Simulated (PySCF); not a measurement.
Here is a job for PySCF.
```python
from pyscf import gto, scf, mp

mol = gto.Mole()
mol.atom = '''
    C    -1.42861243    0.33096091    0.08648613
    S     0.21770956   -0.49266855   -0.16966695
    O     1.29026611    0.55739148    0.22489772
    H    -1.54065635    0.62062658    1.13092353
    H    -2.18846385   -0.39716180   -0.18745496
    H    -1.50468712    1.21433476   -0.54689589
'''
mol.basis = 'aug-cc-pvdz'
mol.charge = -1
mol.verbose = 3
mol.build()

mf = scf.RHF(mol)
mf.kernel()

pt = mp.MP2(mf)
pt.kernel()
print('E(MP2) = %.10f' % pt.e_tot)
```

Question: What does this run give for the total energy, SCF-reference Mulliken (on the basis functions themselves) charges in atom order, nuclear repulsion energy, number of basis functions, SCF-reference HOMO-LUMO gap?

Answer: 
| Property | Value |
|---|---|
| total energy | -512.504099 Ha |
| SCF-reference Mulliken (on the basis functions themselves) charges in atom order | C1 0.00, S2 0.50, O3 -1.19, H4 -0.10, H5 -0.11, H6 -0.10 |
| nuclear repulsion energy | 104.3416 Eh |
| number of basis functions | 100 |
| SCF-reference HOMO-LUMO gap | 5.74 eV |
